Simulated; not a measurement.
# One arrangement of a pair

The pair of Ag⁺ (SMILES [Ag+], atom 1) and CS2 (SMILES S=C=S, atoms 2–4), both closed shells, in one local arrangement (a lower one may exist), relaxed at PBE0-D4/def2-TZVP:

| atom | x (Å) | y (Å) | z (Å) |
| --- | --- | --- | --- |
| Ag1 | 0.2883 | 0.0747 | -2.3406 |
| S2 | -1.1269 | -0.2100 | -0.3844 |
| C3 | -0.0495 | -0.0160 | 0.7705 |
| S4 | 0.8880 | 0.1513 | 1.9545 |

Computed with an electronic-structure code (basis: def2-TZVPPD, with def2-QZVPPD for the basis limit); correlated methods freeze the cores. Filled d shells of the heavier atoms are correlated. Core potentials replace the inner electrons of the atoms past krypton. B3LYP uses VWN-RPA correlation. Extrapolation: Hartree–Fock as exp(−7.88 √X), correlation as X^−2.97. Interaction energies count from these two fragments, frozen as in the pair, with the counterpoise correction; negative means bound.

What is the interaction energy by CCSD(T) at an estimated basis limit (MP2 extrapolated from triple and quadruple zeta, plus CCSD(T) − MP2 in triple zeta)? (Judge from chemistry; the value comes from the calculation.)

By the calculation: -132.1 kJ/mol. Hartree–Fock alone gives -63.8 kJ/mol at the basis limit. It counts from the two fragments frozen as in the pair.

The same quantity by other methods in triple zeta, and each one's difference from that estimate:
```
   method  E_int (kJ/mol)  difference
   PBE-D4          -161.2       -29.1
revPBE-D4          -148.0       -16.0
  BLYP-D4          -158.9       -26.8
r2SCAN-D4          -153.4       -21.3
   B97M-V          -141.2        -9.1
  PBE0-D4          -139.3        -7.2
 B3LYP-D4          -142.8       -10.7
 HSE06-D4          -139.2        -7.2
  wB97X-V          -125.8         6.2
  wB97M-V          -126.6         5.4
   B2PLYP          -126.2         5.9
       HF           -61.5        70.6
      MP2          -124.3         7.8
     CCSD          -106.4        25.7
  CCSD(T)          -112.5        19.6
```
Differences are method less estimate.

Which atoms make the shortest contact between the fragments?

Ag1 and S2, 2.43 Å apart.

Energy to bend the free fragments (PBE0-D4 minima) into their shapes in the pair, CCSD(T)/def2-TZVPPD: CS2 6.3 kJ/mol. This must be added to the interaction energy to get the binding energy from relaxed fragments.

Basis-set superposition shift (counterpoise-corrected less uncorrected): CCSD(T) 8.0; MP2 7.6; HF 0.3; PBE0-D4 0.3; wB97M-V 0.4 kJ/mol.

The T1 diagnostic stays at or below 0.021.

For scale, one of the runs: CCSD(T)/def2-TZVPPD, 195 basis functions, launched by `dft run in.yaml --threads 4 --pin off --events-out ev --progress --plain --max-ram 9574MiB`. The run took 26 s on 4 CPU threads of an Arm Neoverse V1 (shared host), with 1.7 GiB of host memory at its peak.
